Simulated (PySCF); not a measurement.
As2F4Ga2H4, neutral, multiplicity 1. Atoms are numbered in the order given.

```xyz
12

Ga     0.6926    -1.3213     0.0155
Ga    -0.6926     1.3213     0.0155
As    -0.4073    -3.4341    -0.0830
H      0.2548    -3.8138     1.2391
H     -1.6052    -2.8137     0.6291
F      2.4104    -0.9832     0.0278
F      0.0000     0.0000    -1.2140
As     0.4073     3.4341    -0.0830
H     -0.2548     3.8138     1.2391
H      1.6052     2.8137     0.6291
F      0.0000     0.0000     1.2449
F     -2.4104     0.9832     0.0278
```

Coordinates come from a PBE0-D3(BJ)/def2-SVP optimisation. The isomer is the one that the SMILES or the coordinates give; other isomers of the formula were not compared.

Method: r2SCAN/def2-SVP in PySCF.

ESP charges are fitted to the potential on shells at 1.4 to 2.0 van der Waals radii. Atomic charges (e):

| atom | ESP fit | Mulliken | meta-Löwdin | Löwdin |
|---|---|---|---|---|
| Ga1 | 0.72 | 0.77 | 0.86 | 0.18 |
| Ga2 | 0.72 | 0.77 | 0.86 | 0.18 |
| As3 | ___ | -0.02 | -0.06 | 0.13 |
| H4 | 0.06 | 0.01 | 0.02 | 0.00 |
| H5 | 0.07 | 0.02 | 0.03 | 0.00 |
| F6 | ___ | -0.39 | -0.45 | -0.20 |
| F7 | ___ | -0.40 | -0.41 | -0.11 |
| As8 | ___ | -0.02 | -0.06 | 0.13 |
| H9 | 0.06 | 0.01 | 0.02 | 0.00 |
| H10 | 0.07 | 0.02 | 0.03 | 0.00 |
| F11 | ___ | -0.40 | -0.41 | -0.11 |
| F12 | ___ | -0.39 | -0.45 | -0.20 |

Task: Complete the blanks. (Estimate from the structure and the level; the computed values follow.)

Result: 
- As3, ESP fit: -0.15
- F6, ESP fit: -0.37
- F7, ESP fit: -0.28
- As8, ESP fit: -0.15
- F11, ESP fit: -0.36
- F12, ESP fit: -0.37
